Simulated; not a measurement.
Exchange energies: the exact (Fock) value of the Kohn-Sham orbitals and density-functional approximations, in hartree. Species: Fr+ [Rn]; Hf4+ [Xe] 4f14. All-electron calculation, non-relativistic Kohn-Sham, exchange-only PBE, spin-polarised, spherical densities, point nucleus. Program: a radial shooting solver on a logarithmic mesh with Libxc functionals. Every spin shell is full or empty, so the densities are truly spherical. Functionals are evaluated on that one density, not self-consistently.

| functional | Fr+ | Hf4+ |
|---|---|---|
| exact | -394.197 | -288.230 |
| LDA | -379.59 | -277.17 |
| RPBE | -393.12 | -288.12 |
| PW86 | -392.38 | -287.76 |
| WC | -391.67 | -286.85 |
| AM05 | -380.30 | -277.82 |
| SOGGA | -387.15 | -283.28 |
| EV93 | -391.89 | -287.39 |
| TPSS | -392.27 | -287.58 |
| r2SCAN | -393.29 | -288.15 |
| MS2 | -391.41 | -286.80 |
| Tao-Mo | -390.76 | -286.31 |
| TASK | -387.15 | -283.08 |

Cost: of two timed runs behind this, the shorter took 0.37 s of wall time and the longer 0.43 s, on one thread (processor not recorded).
